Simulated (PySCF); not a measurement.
Species: SiEt2(OiPr)2, C₁₀H₂₄O₂Si.
Bonds: Si1–C2, Si1–C9, Si1–O16, Si1–O27, C2–C3, C9–C10, O16–C17, C17–C18, C17–C19, O27–C28, C28–C29, C28–C30. Hydrogens: H4, H5 on C2; H6, H7, H8 on C3; H11, H12 on C9; H13, H14, H15 on C10; H20 on C17; H21, H22, H23 on C18; H24, H25, H26 on C19; H31 on C28; H32, H33, H34 on C29; H35, H36, H37 on C30.

Computed by this run: PBE0-D3(BJ)/def2-SVP geometry optimisation, gas phase in PySCF; density fitting, grid level 1; the optimiser is geomeTRIC in internal coordinates, started from a GFN2-xTB structure with every atom displaced at random (about 0.03 Å).

Step 1: E = -22703.5727 eV
```
atom  x, y, z in Å  |  force x, y, z in eV/Å
Si1     0.2962   -0.2011    0.4471   -0.557   1.023   0.337
C2      0.4188   -0.4411    2.3003    0.471  -0.304  -0.036
C3      1.0116   -1.8013    2.6967    0.251   0.149   0.129
H4     -0.5775   -0.3091    2.7426   -0.183   0.003  -0.025
H5      1.0467    0.3701    2.7114   -0.030   0.015   0.010
H6      1.0251   -1.9492    3.7887   -0.195  -0.021  -0.003
H7      0.4752   -2.6413    2.2333   -0.120   0.000   0.034
H8      2.0688   -1.8957    2.3960   -0.044   0.080  -0.146
C9      1.9592   -0.1998   -0.4034    0.396  -0.834  -0.297
C10     2.4259   -1.6150   -0.8312   -0.386   0.495  -0.139
H11     2.7234    0.2430    0.2557   -0.057   0.123   0.074
H12     1.9078    0.4438   -1.2963   -0.072   0.077   0.031
H13     3.3652   -1.5645   -1.4008    0.126  -0.085   0.147
H14     2.5396   -2.2881    0.0303    0.148  -0.009  -0.004
H15     1.6783   -2.0767   -1.4949   -0.001  -0.019   0.051
O16    -0.5390    1.2331    0.1109    0.324  -0.291  -0.049
C17    -0.4035    2.5309    0.6342   -0.352   0.072   0.438
C18    -1.4706    3.4087    0.0000    0.245  -0.378  -0.437
C19     0.9860    3.0995    0.4370    0.167  -0.030  -0.207
H20    -0.6192    2.5043    1.7268    0.111  -0.057  -0.085
H21    -1.2932    3.4561   -1.0892   -0.002   0.076   0.064
H22    -1.4441    4.4281    0.4044   -0.130   0.038   0.087
H23    -2.4552    2.9431    0.1365   -0.101   0.139   0.139
H24     1.7486    2.4966    0.9528    0.018   0.019   0.030
H25     1.2340    3.1105   -0.6368    0.025  -0.006   0.004
H26     1.0547    4.1338    0.8070   -0.020  -0.039   0.063
O27    -0.7059   -1.3788   -0.1359    0.153  -0.306   0.099
C28    -1.7125   -1.2471   -1.1025   -0.257  -0.144  -0.647
C29    -2.4621   -2.5719   -1.2083    0.096   0.394   0.292
C30    -1.1258   -0.8274   -2.4517    0.035   0.054   0.636
H31    -2.4242   -0.4651   -0.7857   -0.005   0.078   0.084
H32    -1.7777   -3.3567   -1.5556   -0.015  -0.123  -0.063
H33    -3.3178   -2.4827   -1.8947    0.073  -0.052  -0.045
H34    -2.8444   -2.8525   -0.2158    0.003  -0.075  -0.012
H35    -0.5885    0.1279   -2.3360   -0.114   0.014  -0.103
H36    -0.4037   -1.5872   -2.7816   -0.052  -0.065  -0.217
H37    -1.9343   -0.7011   -3.1808    0.053  -0.015  -0.231
```

Step 2: E = -22703.6474 eV
```
atom  x, y, z in Å  |  force x, y, z in eV/Å
Si1     0.2803   -0.1676    0.4416   -0.157   0.172   0.106
C2      0.4206   -0.4200    2.2907    0.101  -0.068   0.038
C3      0.9961   -1.7796    2.6906   -0.039   0.003   0.042
H4     -0.5870   -0.2829    2.7231    0.030  -0.002  -0.042
H5      1.0483    0.3909    2.7046   -0.052   0.005   0.008
H6      0.9822   -1.9287    3.7823   -0.045  -0.007  -0.013
H7      0.4308   -2.6051    2.2278    0.015   0.039   0.040
H8      2.0455   -1.8828    2.3766    0.035  -0.006  -0.060
C9      1.9496   -0.1997   -0.4185    0.150  -0.294  -0.041
C10     2.4187   -1.5996   -0.8355   -0.075   0.165  -0.043
H11     2.7008    0.2636    0.2467   -0.049   0.040  -0.018
H12     1.8860    0.4516   -1.3054   -0.025   0.047  -0.012
H13     3.3739   -1.5583   -1.3832    0.008  -0.034   0.058
H14     2.5493   -2.2635    0.0326    0.038  -0.005  -0.012
H15     1.6787   -2.0790   -1.4931   -0.001  -0.022   0.009
O16    -0.5377    1.2512    0.1097    0.066  -0.082  -0.110
C17    -0.3939    2.5349    0.6593   -0.087   0.136   0.065
C18    -1.4524    3.4220    0.0260    0.035  -0.045  -0.015
C19     1.0101    3.0826    0.4580    0.052  -0.047  -0.084
H20    -0.5937    2.4871    1.7495    0.010  -0.007   0.007
H21    -1.2806    3.4941   -1.0598    0.019   0.007   0.010
H22    -1.4300    4.4373    0.4528   -0.052  -0.055  -0.001
H23    -2.4496    2.9799    0.1763    0.038   0.074   0.035
H24     1.7661    2.4612    0.9658   -0.046   0.031  -0.015
H25     1.2577    3.1093   -0.6159   -0.008  -0.010   0.027
H26     1.0946    4.1044    0.8528    0.003   0.049   0.048
O27    -0.7067   -1.3621   -0.1525    0.118  -0.077  -0.025
C28    -1.7158   -1.2607   -1.1323   -0.113  -0.009  -0.128
C29    -2.4363   -2.5931   -1.1846   -0.060   0.038   0.041
C30    -1.1477   -0.8632   -2.4888    0.043   0.065   0.173
H31    -2.4357   -0.4792   -0.8226    0.032   0.014   0.019
H32    -1.7479   -3.3847   -1.5174   -0.006  -0.023  -0.017
H33    -3.2924   -2.5465   -1.8748    0.023  -0.040  -0.019
H34    -2.8094   -2.8618   -0.1857    0.004  -0.004   0.003
H35    -0.6373    0.1097   -2.4156   -0.034   0.004  -0.029
H36    -0.4193   -1.6136   -2.8328   -0.016  -0.026  -0.052
H37    -1.9503   -0.7720   -3.2376    0.045  -0.026   0.007
```

Step 3: E = -22703.6579 eV
```
atom  x, y, z in Å  |  force x, y, z in eV/Å
Si1     0.2840   -0.1606    0.4314   -0.018  -0.049   0.036
C2      0.4320   -0.4104    2.2815   -0.010   0.016   0.012
C3      0.9903   -1.7720    2.6917   -0.030  -0.007  -0.012
H4     -0.5778   -0.2635    2.7065    0.037  -0.004  -0.020
H5      1.0587    0.4014    2.6936   -0.022   0.003   0.017
H6      0.9647   -1.9144    3.7836    0.016   0.003   0.000
H7      0.4094   -2.5899    2.2363    0.020   0.015   0.008
H8      2.0377   -1.8924    2.3717   -0.015  -0.014   0.003
C9      1.9530   -0.2236   -0.4386   -0.014   0.002   0.015
C10     2.4183   -1.6223   -0.8386    0.020   0.003   0.003
H11     2.7006    0.2558    0.2190   -0.005   0.013  -0.021
H12     1.8812    0.4241   -1.3294   -0.003   0.001  -0.008
H13     3.3775   -1.5942   -1.3800   -0.008   0.000   0.000
H14     2.5579   -2.2737    0.0379   -0.007  -0.005   0.001
H15     1.6790   -2.1167   -1.4856    0.000  -0.003   0.001
O16    -0.5257    1.2596    0.0935    0.076   0.034  -0.082
C17    -0.3945    2.5413    0.6603   -0.017   0.058   0.045
C18    -1.4561    3.4279    0.0373   -0.040   0.010   0.037
C19     1.0057    3.1051    0.4671    0.000  -0.020  -0.004
H20    -0.5931    2.4763    1.7494    0.001  -0.005   0.009
H21    -1.2820    3.5204   -1.0458    0.000  -0.001  -0.008
H22    -1.4484    4.4353    0.4825    0.006  -0.038  -0.012
H23    -2.4523    2.9856    0.1869    0.020   0.012  -0.011
H24     1.7636    2.4830    0.9687   -0.006   0.001  -0.008
H25     1.2552    3.1495   -0.6048   -0.004  -0.001   0.001
H26     1.0804    4.1216    0.8830   -0.004  -0.013  -0.001
O27    -0.6984   -1.3646   -0.1575    0.027  -0.055   0.007
C28    -1.7137   -1.2678   -1.1351   -0.031   0.043   0.029
C29    -2.4347   -2.6007   -1.1845   -0.001  -0.005  -0.004
C30    -1.1418   -0.8623   -2.4825    0.000   0.007  -0.078
H31    -2.4292   -0.4835   -0.8213    0.002  -0.013   0.006
H32    -1.7476   -3.3951   -1.5165    0.005   0.009   0.005
H33    -3.2879   -2.5637   -1.8787    0.009   0.004  -0.003
H34    -2.8079   -2.8699   -0.1858    0.001   0.012   0.004
H35    -0.6397    0.1145   -2.4115   -0.014  -0.003   0.007
H36    -0.4135   -1.6088   -2.8381   -0.003   0.000   0.012
H37    -1.9396   -0.7747   -3.2370    0.013  -0.009   0.016
```

Step 4: E = -22703.6610 eV
```
atom  x, y, z in Å  |  force x, y, z in eV/Å
Si1     0.2904   -0.1602    0.4217   -0.001  -0.050   0.024
C2      0.4329   -0.4021    2.2737   -0.011   0.018  -0.004
C3      0.9815   -1.7644    2.6933   -0.022   0.000  -0.007
H4     -0.5783   -0.2498    2.6915    0.009  -0.004  -0.007
H5      1.0573    0.4105    2.6871   -0.005  -0.002   0.013
H6      0.9518   -1.9007    3.7858    0.018   0.004   0.004
H7      0.3972   -2.5808    2.2413    0.002   0.000  -0.002
H8      2.0281   -1.8953    2.3761    0.001  -0.007   0.004
C9      1.9592   -0.2307   -0.4492   -0.040   0.046   0.015
C10     2.4278   -1.6308   -0.8358    0.030  -0.026   0.014
H11     2.7051    0.2598    0.2017    0.007   0.006  -0.011
H12     1.8834    0.4099   -1.3454   -0.004  -0.015  -0.004
H13     3.3870   -1.6065   -1.3769   -0.006   0.005  -0.010
H14     2.5705   -2.2735    0.0469   -0.011  -0.001   0.003
H15     1.6898   -2.1350   -1.4766   -0.003   0.003  -0.004
O16    -0.5129    1.2627    0.0772    0.061   0.034  -0.072
C17    -0.3923    2.5393    0.6602   -0.012  -0.007   0.042
C18    -1.4577    3.4266    0.0459   -0.022   0.012   0.022
C19     1.0059    3.1092    0.4754   -0.014   0.005   0.008
H20    -0.5927    2.4588    1.7481    0.004   0.003   0.001
H21    -1.2815    3.5346   -1.0357   -0.003  -0.001  -0.003
H22    -1.4568    4.4269    0.5047    0.012  -0.006  -0.007
H23    -2.4520    2.9792    0.1880    0.004  -0.011  -0.010
H24     1.7644    2.4823    0.9692    0.002  -0.007  -0.003
H25     1.2557    3.1682   -0.5955   -0.002   0.002  -0.004
H26     1.0770    4.1197    0.9060    0.004  -0.004  -0.005
O27    -0.6917   -1.3664   -0.1646    0.012  -0.014  -0.018
C28    -1.7131   -1.2672   -1.1371   -0.003   0.024   0.032
C29    -2.4322   -2.6002   -1.1808   -0.011  -0.025  -0.013
C30    -1.1502   -0.8629   -2.4895   -0.005   0.000  -0.046
H31    -2.4277   -0.4846   -0.8179    0.007   0.000   0.002
H32    -1.7446   -3.3938   -1.5136    0.004   0.006   0.010
H33    -3.2871   -2.5668   -1.8730    0.000   0.004   0.000
H34    -2.8006   -2.8667   -0.1797   -0.004   0.004   0.000
H35    -0.6528    0.1164   -2.4241    0.001   0.001   0.007
H36    -0.4225   -1.6084   -2.8482    0.005   0.004   0.020
H37    -1.9523   -0.7810   -3.2395   -0.003  -0.004   0.013
```

**Question.** Estimate the geometry and energy of step 5. (The exact step hangs on the optimiser's Hessian estimate; all steps are aligned on step 4, rigid shifts and turns removed.)

**Answer.** E = -22703.6665 eV, largest force 0.114 eV/Å
```
atom  x, y, z in Å  |  force x, y, z in eV/Å
Si1     0.3139   -0.1618    0.3918    0.019  -0.036   0.014
C2      0.4378   -0.3769    2.2491    0.002   0.018  -0.024
C3      0.9581   -1.7404    2.6967    0.022  -0.001   0.004
H4     -0.5771   -0.2079    2.6470   -0.051   0.000   0.018
H5      1.0598    0.4356    2.6653    0.026  -0.009  -0.003
H6      0.9210   -1.8564    3.7912    0.011   0.004   0.004
H7      0.3621   -2.5528    2.2557   -0.027  -0.024  -0.012
H8      2.0030   -1.9003    2.3874    0.008   0.010   0.007
C9      1.9795   -0.2537   -0.4805   -0.049   0.081   0.009
C10     2.4562   -1.6612   -0.8241    0.026  -0.061   0.024
H11     2.7247    0.2674    0.1463    0.017  -0.001   0.009
H12     1.8914    0.3584   -1.3960   -0.009  -0.032   0.000
H13     3.4127   -1.6496   -1.3698    0.001   0.009  -0.019
H14     2.6071   -2.2749    0.0781   -0.007   0.008   0.000
H15     1.7180   -2.1915   -1.4437   -0.003   0.011  -0.006
O16    -0.4672    1.2686    0.0249    0.034   0.048  -0.039
C17    -0.3846    2.5269    0.6577   -0.021  -0.110   0.015
C18    -1.4676    3.4084    0.0688    0.015   0.014  -0.009
C19     1.0023    3.1287    0.5000   -0.023   0.035   0.017
H20    -0.5902    2.3998    1.7404    0.010   0.014  -0.007
H21    -1.2872    3.5630   -1.0065   -0.003  -0.003   0.005
H22    -1.4933    4.3880    0.5661    0.007   0.054   0.010
H23    -2.4514    2.9343    0.1865   -0.025  -0.037  -0.004
H24     1.7690    2.4935    0.9689    0.017  -0.015   0.005
H25     1.2514    3.2339   -0.5672    0.003   0.005  -0.008
H26     1.0564    4.1212    0.9724    0.008   0.007  -0.009
O27    -0.6718   -1.3710   -0.1852   -0.020   0.038  -0.040
C28    -1.7107   -1.2615   -1.1402    0.035  -0.031   0.030
C29    -2.4350   -2.5924   -1.1740    0.005  -0.006  -0.012
C30    -1.1676   -0.8579   -2.5017   -0.020  -0.020   0.009
H31    -2.4158   -0.4772   -0.8062    0.000   0.013   0.001
H32    -1.7503   -3.3878   -1.5081    0.001   0.000   0.010
H33    -3.2933   -2.5600   -1.8614   -0.012   0.005   0.005
H34    -2.7958   -2.8526   -0.1685   -0.010  -0.007  -0.005
H35    -0.6769    0.1248   -2.4456    0.018   0.004   0.002
H36    -0.4423   -1.6029   -2.8655    0.019   0.011   0.014
H37    -1.9805   -0.7853   -3.2396   -0.024   0.006  -0.012
```

The energy changes by -0.0056 eV. The first-order estimate −F·Δx gives -0.0074 eV and the mean of the old and new forces, exact on a quadratic surface, -0.0051 eV. The step makes an angle of 81° with the force vector and moves no atom by more than 0.081 Å.

What follows is the cost of the whole optimisation. The run took 20 min wall, 47 min CPU on AMD EPYC 7R43, 2 threads, shared host with 256 logical CPUs at a one-minute load of 91, and the process peaked at 2.8 GiB of memory.
